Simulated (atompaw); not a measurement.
**Pseudopotential generation for uranium: PAW (atompaw), PBEsol, scalar-relativistic.**

Input for atompaw 4.2.0.5:

```
U 92
GGA-PBESOL scalarrelativistic loggrid 2001 logderivrange -9 5 351
7 7 6 5 0 0
7 1 0
6 2 1
5 3 3
0 0 0
c
c
c
c
c
v
v
c
c
c
c
v
v
c
c
v
v
c
v
3
2.75 2.65 2.65 2.05
n
n
n
y
2.15
n
custom polynom2 7 10 vanderbiltortho sinc
4 0 vpsmatchnc
2.60
2.05
2.75
2.75
1.15
1.60
2.75
2.75
PWSCFOUT
UPFDX 0.0125d0 UPFXMIN -7.d0 UPFZMESH 92.d0
END
```

Command:

```bash
atompaw < U.input > U.log
```

Resulting log (summary file):

```
Completed calculations for U (AE)

 Exchange-correlation type: GGA, Perdew-Burke-Ernzerhof modified (PBEsol)

 Radial integration grid is logarithmic
 r0 =   7.5405733E-05 h =   6.9373274E-03   n =      2001 rmax =   8.0000000E+01

 Scalar relativistic calculation

 AEatom converged in  35 iterations
   nz     =  92.00
   delta  =       2.990105830714E-15

 All Electron Orbital energies:
  n  l      occupancy      energy
  1  0      2.0000000E+00 -8.5312421E+03
  2  0      2.0000000E+00 -1.5951410E+03
  3  0      2.0000000E+00 -4.0273033E+02
  4  0      2.0000000E+00 -1.0260138E+02
  5  0      2.0000000E+00 -2.2803608E+01
  6  0      2.0000000E+00 -3.5217260E+00
  7  0      2.0000000E+00 -3.1359615E-01
  2  1      6.0000000E+00 -1.3244390E+03
  3  1      6.0000000E+00 -3.2763127E+02
  4  1      6.0000000E+00 -7.8083077E+01
  5  1      6.0000000E+00 -1.5223844E+01
  6  1      6.0000000E+00 -1.7093693E+00
  7  1      0.0000000E+00 -8.2697667E-02
  3  2      1.0000000E+01 -2.6269270E+02
  4  2      1.0000000E+01 -5.3482824E+01
  5  2      1.0000000E+01 -7.2715718E+00
  6  2      1.0000000E+00 -1.7256105E-01
  4  3      1.4000000E+01 -2.7400598E+01
  5  3      3.0000000E+00 -2.4717720E-01

 Total energy
   Total                    :   -55944.45858385469182

 ---
 Completed calculations for U (SC)

 Exchange-correlation type: GGA, Perdew-Burke-Ernzerhof modified (PBEsol)

 Radial integration grid is logarithmic
 r0 =   7.5405733E-05 h =   6.9373274E-03   n =      2001 rmax =   8.0000000E+01

 Scalar relativistic calculation

 SCatom converged in   4 iterations
   nz     =  92.00
   delta  =       6.091442010041E-16

 Valence Electron Orbital energies:
  n  l      occupancy      energy
   6  0      2.0000000E+00 -3.5217260E+00
   7  0      2.0000000E+00 -3.1359615E-01
   6  1      6.0000000E+00 -1.7093693E+00
   7  1      0.0000000E+00 -8.2697673E-02
   5  2      1.0000000E+01 -7.2715718E+00
   6  2      1.0000000E+00 -1.7256105E-01
   5  3      3.0000000E+00 -2.4717720E-01

 Total energy
   Total                    :   -55944.45858384385792
   Valence                  :    -1316.95069759579701

 PAW parameters:
       lmax =            3
         rc =    2.7659841949036856
        irc =         1516
   rc_shape =    2.6532130996965644
    rc_vloc =    2.6532130996965644
    rc_core =    2.0525480340547717
   Vloc: VPS match (norm-conservation) with l= 4;e=   0.0000E+00
   Projector type: improved polynomial pseudization + Vanderbilt ortho.
   Sinc^2 compensation charge shape zeroed at   2.6532E+00

 Number of basis functions     8
 No.   n  nodes  l      Energy         Cp coeff         Occ
  1    6    5    0   -0.3521726E+01 -0.2689056E+01  0.2000000E+01
  2    7    6    0   -0.3135961E+00 -0.8764621E+00  0.2000000E+01
  3    6    4    1   -0.1709369E+01  0.1156354E+01  0.6000000E+01
  4    7    5    1   -0.8269767E-01  0.2536502E+01  0.0000000E+00
  5    5    2    2   -0.7271572E+01 -0.6751945E+00  0.1000000E+02
  6    6    3    2   -0.1725610E+00  0.8033536E+01  0.1000000E+01
  7    5    1    3   -0.2471772E+00  0.1416885E+02  0.3000000E+01
  8  999    2    3    0.2150000E+01 -0.5886682E+01  0.0000000E+00

 Eigenvalues of overlap operator (in the basis of projectors):
    1        1.40275330E+00
    2        1.79451481E+00
    3        1.95179188E+00
    4        2.55821223E+00
    5        1.49454399E+02
    6        1.62299785E+04
    7        4.11782542E+04
    8        6.62320675E+05

 Orbital leakage outside PAW augmentation regions
   orb  is_core?  %out_of_sphere
   1 0    T           0.00
   2 0    T           0.00
   3 0    T           0.00
   4 0    T           0.00
   5 0    T           0.00
   6 0    F           1.19
   7 0    F          84.53
   2 1    T           0.00
   3 1    T           0.00
   4 1    T           0.00
   5 1    T           0.00
   6 1    F           7.47
   7 1    F          96.42
   3 2    T          -0.00
   4 2    T           0.00
   5 2    F           0.01
   6 2    F          57.30
   4 3    T           0.00
   5 3    F           6.59

 Summary of PAW energies
   Total valence energy     :  -1316.95075586916391
   Smooth energy            :     14.16658428457784
   One center               :  -1331.11734015374168
   Smooth kinetic           :     60.22026389141082
   Vloc energy              :    -41.06366231012068
   Smooth exch-corr         :    -10.49208389672048
   One-center xc            :   -919.62370939454490
```

An occupied level of the Bessel-basis test differs from the generator's by 0.04 Ry, so cutoffs were not judged. Note: ghost state, extra bound levels that the all-electron valence spectrum of the same l lacks: s at -56.8 eV (other channels not judged).

The run took about 10 s on one core of a shared server CPU.
